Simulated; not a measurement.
Values are calculated unless marked as measured or tabulated.
Kinetic energies: the exact non-interacting value of the Kohn-Sham orbitals and orbital-free approximations, as 100 (|E| - |E exact|)/|E exact|, negative where the magnitude is too small. Species: Rf2+ [Rn] 5f14 7s2; Ra+ [Rn] 7s1; Mg+ [Ne] 3s1; F6+ [He] 2s1; Ne [Ne]. Code: a radial shooting solver on a logarithmic mesh with Libxc functionals. Model: non-relativistic Kohn-Sham, exchange-only PBE, spin-polarised, spherical densities, point nucleus. Every spin shell is full or empty, so the densities are truly spherical. Functionals are evaluated on that one density, not self-consistently.

| functional | Rf2+ | Ra+ | Mg+ | F6+ | Ne |
|---|---|---|---|---|---|
| exact (hartree) | 34334.1 | 23092.6 | 199.294 | 82.1965 | 128.520 |
| Thomas-Fermi | -4.23 | -4.46 | -7.94 | -9.93 | -8.59 |
| von Weizsacker | -67.60 | -65.72 | -33.60 | -6.35 | -29.74 |
| APBEK | +0.06 | +0.06 | +0.20 | +0.24 | -0.06 |
| revAPBEK | +0.18 | +0.19 | +0.62 | +1.05 | +0.41 |
| Thakkar | -0.84 | -0.79 | -0.05 | +0.48 | -0.24 |
| Pearson | -0.76 | -0.79 | -2.01 | -3.99 | -2.57 |
| LKT | +14.43 | +15.36 | +34.22 | +55.27 | +36.52 |
| DePristo-Kress | -0.19 | -0.19 | -0.08 | -0.12 | -0.45 |
| Ernzerhof | -0.45 | -0.45 | +0.23 | +3.27 | +0.11 |

Cost: 5 timed runs behind this took 0.12 to 0.48 s of wall time each (median 0.17 s), on one thread (processor not recorded).
